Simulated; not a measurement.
Task: Valence configurations of neutral curium (all share [Rn]). Calculated with a radial shooting solver on a logarithmic mesh with Libxc functionals: scalar-relativistic Kohn-Sham, r2SCAN, spin-polarised, spherical densities, finite nucleus; open shells are filled with parallel spins first (spin-orbit coupling, left out, can overturn this in heavy ions); meta-GGA in the generalised Kohn-Sham scheme; Fermi nuclear charge, rms radius 5.8153 fm. Order these by energy: 5f8 7s2; 5f7 6d1 7s2; 5f7 6d1 7s1 7p1; 5f7 6d1 7p2; 5f7 6d1 7s1.5 7p0.5; 5f7.5 6d0.5 7s1.5 7p0.5; 5f6.5 6d1.5 7s1 7p1; 5f6 6d1 7s2 7p1; 5f6 6d2 7s2.

Result: From the lowest, in eV above it: 5f7 6d1 7s2 0.000; 5f8 7s2 0.144; 5f7.5 6d0.5 7s1.5 7p0.5 1.153; 5f7 6d1 7s1.5 7p0.5 1.259; 5f7 6d1 7s1 7p1 2.002; 5f6.5 6d1.5 7s1 7p1 5.485; 5f7 6d1 7p2 5.969; 5f6 6d2 7s2 7.543; 5f6 6d1 7s2 7p1 10.281. NIST lists [Rn] 5f7 6d1 7s2 as the ground configuration; this level of theory agrees among the configurations tried. The energies are those of spherical high-spin densities, not of single terms. No valid solution was reached for [Rn] 5f8 6d1 7s1.

Run times: 10 timed runs behind this (1 unconverged or failed) lasted 0.23 to 1.5 s of wall time each (median 0.25 s), on one thread (processor not recorded).
